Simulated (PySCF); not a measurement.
# Correlation energy of Rh (rhodium, neutral)

[Kr] 4d7 5s2, high-spin 4F determinant (an excited configuration). All numbers are calculated (PySCF 2.14, a scalar-relativistic core potential, in aug-cc-pVDZ-PP with ECP28MDF (5s5p4d2f, 54 functions)). Frozen: 4s2 4p6; 9 electrons correlated.

```json
{"level": "CCSD", "correlation energy (mhartree)": "-201.47"}
{"level": "(T)", "correlation energy (mhartree)": "-6.38"}
{"level": "CCSD(T)", "correlation energy (mhartree)": "-207.85"}
```

Diagnostics: T1 = 0.020, D1 = 0.0685, largest double amplitude 0.054.

Cost of the coupled-cluster step: of the order of 4 core-seconds, for 9 correlated electrons.

Iterations:

```
CC2 = 0
CCSD nocc = (np.int64(6), np.int64(3)), nmo = (50, 50)
frozen orbitals [[0, 1, 2, 3], [0, 1, 2, 3]]
max_cycle = 100
direct = 0
conv_tol = 1e-08
conv_tol_normt = 1e-06
diis_space = 8
diis_start_cycle = 0
Init t2, MP2 energy = -0.194813747179794
Init E_corr(UCCSD) = -0.194813747182118
cycle = 1  E_corr(UCCSD) = -0.195960416928231  dE = -0.00114666975  norm(t1,t2) = 0.0686422
cycle = 2  E_corr(UCCSD) = -0.199639962558101  dE = -0.00367954563  norm(t1,t2) = 0.0245789
cycle = 3  E_corr(UCCSD) = -0.201321247760475  dE = -0.0016812852  norm(t1,t2) = 0.0117169
cycle = 4  E_corr(UCCSD) = -0.201459875929969  dE = -0.000138628169  norm(t1,t2) = 0.00151427
cycle = 5  E_corr(UCCSD) = -0.201454795194285  dE = 5.08073568e-06  norm(t1,t2) = 0.000882643
cycle = 6  E_corr(UCCSD) = -0.201465512425371  dE = -1.07172311e-05  norm(t1,t2) = 0.000364293
cycle = 7  E_corr(UCCSD) = -0.201469646403588  dE = -4.13397822e-06  norm(t1,t2) = 0.000171866
cycle = 8  E_corr(UCCSD) = -0.201467829003124  dE = 1.81740046e-06  norm(t1,t2) = 7.31156e-05
cycle = 9  E_corr(UCCSD) = -0.20146747490749  dE = 3.54095634e-07  norm(t1,t2) = 2.79466e-05
cycle = 10  E_corr(UCCSD) = -0.20146751135088  dE = -3.64433898e-08  norm(t1,t2) = 1.04002e-05
cycle = 11  E_corr(UCCSD) = -0.201467554641654  dE = -4.32907742e-08  norm(t1,t2) = 3.52072e-06
cycle = 12  E_corr(UCCSD) = -0.20146757350952  dE = -1.88678656e-08  norm(t1,t2) = 8.77319e-07
cycle = 13  E_corr(UCCSD) = -0.201467581726782  dE = -8.21726265e-09  norm(t1,t2) = 3.2172e-07
UCCSD converged
E(UCCSD) = -109.5412566641556  E_corr = -0.2014675817267822
UCCSD(T) correction = -0.00637667316806356
```
